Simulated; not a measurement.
Reactions of C4H10S2, SMILES `CCSSCC`.

Gas-phase electronic energies from the program, PBE0-D4/def2-TZVP geometries. CCSD(T)/CBS adds triple-zeta CCSD(T) − MP2 to the extrapolated MP2 energy (def2 sets, frozen cores). For Ga outer-core shells are correlated without core-valence functions, which leaves a few kJ/mol of doubt a bond. Scalar relativity is left out up to krypton. One conformer a species, not always the lowest.

(1) Order these by ΔE at CCSD(T)/CBS, lowest first. (Estimate.)
A. `CCSSCC` + `NCCN` → `CCC(N)CN` + `CCSS`
B. `CCSSCC` + `C=COCO` → `C=COCOC` + `CCSSC`
C. `CCSSCC` + `C[O][Zn][OH]` → `C[O][Zn][O]C` + `CCSSC`
D. `CCSSCC` + `[BH2][GaH2]` → `[BH2][GaH][CH3]` + `CCSSC`

Largest T1 diagnostic: 0.017, for `C[O][Zn][OH]`.

Answers

(1) D (-0.30 eV), A (-0.03 eV), B (+0.47 eV), C (+0.78 eV).

Wall-clock times of runs on species here: PBE0-D4/def2-TZVP vibrational analysis (8 runs), 33 s to 3.1 min each. They ran on 2 to 4 threads of various AMD EPYC, Arm Neoverse and Intel Xeon processors, plus one NVIDIA H100 GPU for one of the runs. Shared hosts and GPUs; development build.
